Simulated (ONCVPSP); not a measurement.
# Bk (Z = 97), ONCV: configuration errors across variants

```json
{
 "Element": "Bk",
 "Generator": "ONCVPSP 4.0.1",
 "Type": "optimised norm-conserving Vanderbilt (ONCV)",
 "Functional": "PBE",
 "Relativity": "fully relativistic",
 "Frozen core": "[Xe] 4f14 5d10",
 "Valence charge": "19",
 "Reference configuration": "5f9 6s2 6p6 7s2",
 "Partial waves": "6s+7s: rc 2.05 bohr, ncon 4, nbas 7, qcut 6.8 1/bohr, 3 projectors, debl 2.4 Ha; 6p: rc 2.60 bohr, ncon 4, nbas 9, qcut 5.2 1/bohr, 2 projectors, debl 3.2 Ha; d scattering state at 0.1 Ha: rc 2.10 bohr, ncon 4, nbas 7, qcut 5 1/bohr, 2 projectors, debl 2.9 Ha; 5f: rc 1.55 bohr, ncon 4, nbas 9, qcut 12.5 1/bohr, 2 projectors, debl 3.2 Ha",
 "Local potential": "polynomial inside 1.10 bohr (lpopt 5, dvloc0 3 Ha)",
 "Core correction": "Teter function, fcfact 2.75, rcfact 1.55"
}
```

Open shells are filled in proportion to 2j + 1.

In the d channel the program set the typed energies aside and used 0.050, 2.950 Ha (j = l + 1/2; the other j can differ).

All-electron excitation energies from the reference (eV): (1) 5f9 6s2 6p6 7s1 6.548; (2) 5f9 6s2 6p6 7s0 18.739; (3) 5f8 6s2 6p6 7s2 9.102.

1 further variants failed, have other tests or another functional or relativity, and are left out.

A true bound ghost makes a file unfit for plane-wave use even where its test errors are small: the radial tests pick states by their node count and pass the ghost by.

Errors AE − PS in meV (a dash: test not solved or not reliable):

| change | (1) | (2) | (3) | bound ghosts | GHOST(+) flags above zero |
| --- | --- | --- | --- | --- | --- |
| base | +0.9 | +0.7 | +20 | s | p3/2, d5/2, p1/2, d3/2 |
| d: qcut 4.8 | +0.9 | +0.7 | +20 | s | p3/2, d5/2, p1/2, d3/2 |
| s: nbas 9 | +0.9 | +0.7 | +20 | s | p3/2, d5/2, p1/2, d3/2 |
| p: nproj 3 | +0.9 | +0.6 | +20 | s | p3/2, d5/2, p1/2, d3/2 |
| p: ncon 3, nbas 8 | +0.9 | +0.8 | +22 | s | p3/2, d5/2, p1/2, d3/2 |
| local potential polynomial inside 1.10 bohr (lpopt 5, dvloc0 -3 Ha) | +0.9 | +0.6 | +20 | s, p3/2, p1/2 | d5/2, d3/2 |

Question: Give the same row for: core correction Teter function, fcfact 2.75, rcfact 2.06.

Answer: -12, -96, -0.9; bound ghosts: s; GHOST(+) flags above zero: p3/2, d5/2, p1/2, d3/2.

Time and hardware: 7 timed runs behind this took 11 to 12 s of wall time each (median 11 s), on one thread (processor not recorded).
